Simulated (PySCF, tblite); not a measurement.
Species: C₆H₁₀O₂.
Numbering: `[O:1]=[C:2]1[CH2:3][CH2:4][CH:5]([OH:6])[CH2:7][CH2:8]1` (hydrogens: H9, H10 on C3; H11, H12 on C4; H13 on C5; H14 on O6; H15, H16 on C7; H17, H18 on C8)

Computed with GFN2-xTB (tblite), gas phase: Langevin dynamics at 300 K from the optimised GFN2-xTB geometry, time step 0.5 fs, friction 0.01 fs⁻¹, 2000 steps. Over the second half of the run the saved frames average 279 K.

Frame at 250 fs, instantaneous temperature 304 K:
```
atom  x, y, z in Å
O1      1.518   -2.254    1.308
C2      0.966   -1.413    0.570
C3      1.528   -0.059    0.379
C4      0.359    0.965    0.520
C5     -0.783    0.671   -0.471
O6     -0.283    0.825   -1.810
C7     -1.378   -0.631   -0.102
C8     -0.375   -1.745   -0.165
H9      2.040    0.075   -0.584
H10     2.200    0.101    1.191
H11    -0.127    0.820    1.460
H12     0.680    1.969    0.343
H13    -1.632    1.480   -0.428
H14    -0.995    0.998   -2.459
H15    -2.265   -0.919   -0.714
H16    -1.808   -0.514    0.946
H17    -0.715   -2.678    0.321
H18    -0.163   -2.035   -1.151
```

Frame at 425 fs, instantaneous temperature 221 K:
```
atom  x, y, z in Å
O1      1.823   -2.587    1.453
C2      1.246   -1.748    0.838
C3      1.805   -0.391    0.726
C4      0.853    0.799    0.584
C5     -0.285    0.498   -0.398
O6      0.272    0.594   -1.693
C7     -0.935   -0.888   -0.162
C8     -0.008   -2.049    0.010
H9      2.354   -0.390   -0.219
H10     2.608   -0.221    1.409
H11     0.537    1.022    1.638
H12     1.393    1.670    0.177
H13    -0.997    1.361   -0.427
H14    -0.363    0.138   -2.317
H15    -1.553   -1.202   -1.005
H16    -1.412   -0.803    0.775
H17    -0.621   -2.801    0.578
H18     0.276   -2.486   -0.935
```

Frame at 625 fs, instantaneous temperature 265 K:
```
atom  x, y, z in Å
O1      1.430   -2.225    1.852
C2      1.062   -1.752    0.767
C3      1.855   -0.636    0.138
C4      1.059    0.613    0.569
C5     -0.326    0.470   -0.150
O6      0.015    0.583   -1.545
C7     -1.144   -0.780    0.099
C8     -0.242   -2.099    0.155
H9      1.796   -0.696   -0.930
H10     2.898   -0.593    0.495
H11     1.032    0.599    1.658
H12     1.680    1.420    0.162
H13    -0.981    1.253    0.252
H14    -0.791    0.933   -1.967
H15    -1.823   -0.948   -0.733
H16    -1.757   -0.649    0.933
H17    -0.752   -2.936    0.708
H18    -0.208   -2.336   -0.887
```

Frame at 800 fs, instantaneous temperature 247 K:
```
atom  x, y, z in Å
O1      1.688   -2.658    1.457
C2      1.163   -1.871    0.766
C3      1.910   -0.527    0.318
C4      0.969    0.673    0.428
C5     -0.367    0.488   -0.270
O6     -0.106    0.445   -1.600
C7     -1.104   -0.715    0.374
C8     -0.312   -2.045    0.287
H9      2.157   -0.649   -0.747
H10     2.793   -0.438    0.885
H11     0.818    1.007    1.500
H12     1.477    1.540   -0.150
H13    -0.893    1.426   -0.011
H14    -0.921    0.445   -2.154
H15    -2.041   -0.858   -0.203
H16    -1.420   -0.473    1.406
H17    -0.771   -2.821    0.831
H18    -0.242   -2.296   -0.761
```

Frame at 1000 fs, instantaneous temperature 270 K:
```
atom  x, y, z in Å
O1      1.842   -2.618    1.433
C2      1.340   -1.918    0.601
C3      1.942   -0.614    0.238
C4      0.852    0.466    0.640
C5     -0.524    0.214   -0.001
O6     -0.385    0.679   -1.323
C7     -0.983   -1.163    0.174
C8      0.103   -2.204   -0.130
H9      2.200   -0.519   -0.822
H10     2.828   -0.375    0.789
H11     0.835    0.493    1.783
H12     1.135    1.520    0.319
H13    -1.145    0.825    0.702
H14    -1.292    0.569   -1.772
H15    -1.830   -1.441   -0.464
H16    -1.281   -1.305    1.235
H17    -0.188   -3.210   -0.029
H18     0.336   -2.217   -1.219
```

**Question.** What do single points at PBE0/pcSseg-1 (PySCF, gas phase) give on these frames?

**Answer.** 
```json
{"t (fs)": "250", "GFN2-xTB E above start (eV)": "0.65", "DFT E above lowest frame (eV)": "0.10", "HOMO (eV)": "-7.00", "LUMO (eV)": "-0.62", "dipole (D)": "4.14"}
{"t (fs)": "425", "GFN2-xTB E above start (eV)": "0.70", "DFT E above lowest frame (eV)": "0.19", "HOMO (eV)": "-6.98", "LUMO (eV)": "-0.43", "dipole (D)": "3.21"}
{"t (fs)": "625", "GFN2-xTB E above start (eV)": "0.78", "DFT E above lowest frame (eV)": "0.29", "HOMO (eV)": "-6.82", "LUMO (eV)": "-0.37", "dipole (D)": "4.20"}
{"t (fs)": "800", "GFN2-xTB E above start (eV)": "0.57", "DFT E above lowest frame (eV)": "0.00", "HOMO (eV)": "-6.68", "LUMO (eV)": "-0.08", "dipole (D)": "3.77"}
{"t (fs)": "1000", "GFN2-xTB E above start (eV)": "0.74", "DFT E above lowest frame (eV)": "0.18", "HOMO (eV)": "-6.93", "LUMO (eV)": "-0.31", "dipole (D)": "3.59"}
```

The two levels order the frames alike by energy but for pairs within 0.08 eV at one level; measured from each level's lowest frame they differ by 0.08 eV at most. The HOMO–LUMO gap runs from 6.38 to 6.62 eV. These are instantaneous structures, not minima.

**Question.** And the isotropic GIAO shieldings (ppm) from the same runs?

**Answer.** 
```csv
atom,250 fs,425 fs,625 fs,800 fs,1000 fs,mean,range
O1,-411.5,-334.3,-380.8,-315.0,-329.2,-354.2,96.5
C2,-42.7,-18.0,-42.9,-17.5,-23.9,-29.0,25.4
C3,149.5,153.2,143.0,142.5,147.2,147.1,10.7
C4,148.9,152.0,139.5,141.0,134.0,143.1,18.0
C5,109.6,116.1,117.6,122.4,122.5,117.6,12.9
O6,276.7,255.0,265.0,279.5,252.2,265.7,27.3
C7,146.4,151.4,144.5,146.7,147.4,147.3,6.9
C8,144.3,148.1,149.1,146.9,153.5,148.4,9.2
H9,28.3,28.8,28.4,28.5,28.7,28.5,0.5
H10,29.7,30.0,29.1,30.4,30.1,29.9,1.3
H11,30.7,28.8,29.5,28.7,28.4,29.2,2.3
H12,29.6,29.1,28.6,27.7,27.8,28.6,1.9
H13,25.9,26.2,27.6,27.4,27.2,26.9,1.7
H14,30.1,30.4,30.1,30.1,29.5,30.0,0.9
H15,28.9,29.7,29.6,29.4,29.4,29.4,0.8
H16,28.8,30.1,30.5,29.4,29.1,29.6,1.7
```

The cost below is that of the whole dynamics run. On one thread, Arm Neoverse V1 (aarch64), no GPU, shared host with 32 logical CPUs at a one-minute load of 22, this took 12 s and 0.18 GiB of memory at its peak.
